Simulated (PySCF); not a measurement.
Compound: [Nb(NH3)(CO)5]-, C₅H₃NNbO₅ (charge -1 and singlet state).
Cartesian coordinates in Å at the PBE0-D3(BJ)/def2-SVP level; atoms count from 1:
```
atom  x, y, z in Å
Nb1   -0.0034   -0.0095   -0.1840
N2    -0.0185   -0.0304    2.2418
H3    -0.7674   -0.6284    2.5815
H4    -0.1601    0.9002    2.6251
H5     0.8601   -0.3913    2.6037
C6     0.0007   -0.0203   -2.2219
O7     0.0014   -0.0295   -3.3902
C8     2.1021    0.0072   -0.2857
O9     3.2560    0.0260   -0.4310
C10   -2.1087    0.0130   -0.2942
O11   -3.2625    0.0344   -0.4402
C12    0.0116    2.0931   -0.3196
O13    0.0277    3.2440   -0.4881
C14   -0.0044   -2.1145   -0.3043
O15   -0.0064   -3.2656   -0.4727
```

Method used: PBE0-D3(BJ)/def2-SVP geometry optimisation, gas phase, def2 core potentials past Kr (PySCF 2.14.0).

Problem. Which atoms are bound to Nb1, and at what distances?

Solution. 6 atoms: C6 2.038 Å, C12 2.107 Å, C8 2.108 Å, C10 2.108 Å, C14 2.108 Å, N2 2.426 Å. The nearest atom not counted as bound is H3, at 2.94 Å (others tie with it).

Problem. List the angles at Nb1.

Solution. 
```tsv
angle	degrees	distance of the outer atoms (Å)
N2–Nb1–C6	179.2	4.46
C8–Nb1–C10	174.1	4.21
C12–Nb1–C14	173.0	4.21
N2–Nb1–C12	94.2	3.33
N2–Nb1–C8	93.1	3.30
N2–Nb1–C14	92.8	3.29
N2–Nb1–C10	92.6	3.29
C10–Nb1–C14	90.4	2.99
C8–Nb1–C14	90.3	2.99
C10–Nb1–C12	89.6	2.97
C8–Nb1–C12	89.0	2.95
C6–Nb1–C8	87.1	2.86
C6–Nb1–C10	87.1	2.86
C6–Nb1–C12	86.6	2.84
C6–Nb1–C14	86.4	2.84
```

Problem. What is the shape at Nb1?

Solution. Octahedral: the three widest angles are 179.2°, 174.1° and 173.0°, the others run from 86.4° to 94.2°. The Nb–C distances aren't all alike: 2.038 to 2.108 Å.

Problem. What are the other bond lengths?

Solution. C6–O7 1.168 Å; C8–O9 and 3 like bonds 1.163 Å. (A selection.)

Problem. Give some angles away from the centre.

Solution. Nb1–C6–O7 179.8°, Nb1–C8–O9 175.6°.

Point group: near Cs, missed by 0.22 Å at most; the miss may be what the optimiser left on a soft mode. Charge -1, singlet. Whether it is a minimum is left open (no frequencies).

Time: 5.2 min; peak memory 0.96 GiB. Hardware: one thread of an AMD EPYC 7R43, shared host with 256 logical CPUs at a one-minute load of 100. These figures are those of the optimisation.
